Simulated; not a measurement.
Mulliken charges of CH3FGeO (`[F][GeH]1[CH2][O]1`) from ωB97M-V/def2-TZVPP (PBE0-D4/def2-TZVP geometry).

| atom | x (Å) | y (Å) | z (Å) | charge (e) |
| --- | --- | --- | --- | --- |
| F1 | -2.233 | -0.001 | -0.019 | -0.362 |
| Ge2 | -0.615 | 0.286 | -0.556 | 0.617 |
| C3 | 0.798 | -0.087 | 0.631 | -0.127 |
| O4 | 0.446 | -1.147 | -0.290 | -0.424 |
| H5 | -0.679 | 0.833 | -1.971 | 0.050 |
| H6 | 1.791 | 0.338 | 0.486 | 0.119 |
| H7 | 0.553 | -0.290 | 1.673 | 0.126 |

Q: By hand: the dipole of these point charges (1 e Å = 4.8032 D).

A: Σ q r = (0.387, 0.720, -0.123) e Å, of length 0.827 e Å = 3.97 D.

Q: How does the dipole of the full density compare? (Best estimate.)

A: The calculation gave: (0.229, 0.520, -0.085) e Å, 2.76 D; the point charges give 1.44 times that, at 4° from its direction.

Point charges leave out the atoms' own dipoles, such as those of lone pairs, and Mulliken's split depends on the basis, so the two needn't agree.

Wall-clock times of runs on this molecule (7 atoms): PBE0-D4/def2-TZVPP single point, 3.1 s; PBE0-D4/def2-TZVP vibrational analysis, 1.8 min. They ran on 2 threads of Arm Neoverse V1. The hosts were shared, so the times are rough. The program was a development build.
